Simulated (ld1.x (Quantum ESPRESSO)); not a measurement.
**Yb (Z = 70): TM pseudisation with PBEsol, scalar-relativistic reference atom.**

```
Element                 : ytterbium
Generator               : ld1.x (Quantum ESPRESSO) 7.5
Type                    : norm-conserving Troullier–Martins (Kleinman–Bylander form)
Functional              : PBEsol
Relativity              : scalar-relativistic
Frozen core             : [Kr] 4d10
Valence charge          : 24
Reference configuration : 4f14 5s2 5p6 5d0 6s2 6p0
Partial waves           : 5s (bound): rc 1.10 bohr; 5p (bound): rc 1.95 bohr; 4f (bound): rc 0.85 bohr; 5d (bound, empty): rc 2.15 bohr
Local potential         : the d channel
Core correction         : a·sin(br)/r model core, default radius (core density twice the valence density)
```

Occupied shells without a wave of their own: 6s. They enter only through the test configuration that unscreens the potential, and ld1.x also counts them in the model core charge.

All-electron outer shells of the reference configuration (PBEsol, scalar-relativistic, ld1.x):

| shell | level (eV) | outermost node (bohr) | outermost maximum (bohr) |
| --- | --- | --- | --- |
| 4p | -337.91 | 0.26 | 0.48 |
| 4d | -177.80 | 0.24 | 0.49 |
| 5s | -54.97 | 0.58 | 1.07 |
| 5p | -27.46 | 0.62 | 1.24 |
| 6s | -3.94 | 1.46 | 3.28 |
| 4f | -3.06 | – | 0.49 |
| 6p | -1.08 | 1.81 | 4.66 |
| 5d | -0.68 | 0.70 | 2.12 |

Q: Is a potential produced?

A: No. ld1.x (Quantum ESPRESSO) 7.5 stopped with "run_pseudo: Errors in PS-KS equation": the pseudo-atom solver did not find the valence states with the expected number of nodes, which is the usual sign of a ghost state. Before that it printed "Warning: n=2, l=0 expected 1 nodes, found 2".

Time and hardware: the run behind this lasted 1.5 s of wall time on one thread (processor not recorded).
